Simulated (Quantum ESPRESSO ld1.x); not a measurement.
Values are calculated unless marked as measured or tabulated.
Problem. These are the eigenvalues of the occupied orbitals of an atom or ion with whole-number occupations (eV). Level of theory: scalar-relativistic Kohn-Sham, relativistic LDA (MacDonald-Vosko exchange, VWN5 correlation), spin-unpolarised, spherical densities, point nucleus (ld1.x of Quantum ESPRESSO 7.5).

orbital  eigenvalue
1s          -145530
2s         -28263.4
2p         -22594.8
3s         -7359.07
3p         -5818.58
3d         -4683.66
4s         -1984.44
4p         -1483.33
4d         -1049.95
4f         -612.297
5s         -471.870
5p         -310.101
5d         -160.608
6s         -80.8924
6p         -43.1477
5f         -24.6771
7s         -14.6766
7p          -8.1691

Which element is it, and in what charge state? The configuration may be excited.

Solution. Z = 101, mendelevium, charge +1: Md+ in [Hg] 5f13 6p4 7s1 7p2. The list shows which subshells hold electrons but not how many an open one holds; the 1s level, -5348.1 hartree, gives Z - s = 103.4 by -(Z - s)^2/2, which with screening and relativity narrows Z to a few neighbours, and the depths of the outer levels then fix element, charge and occupations together.

The run behind this needed 0.85 s on one thread (processor not recorded).
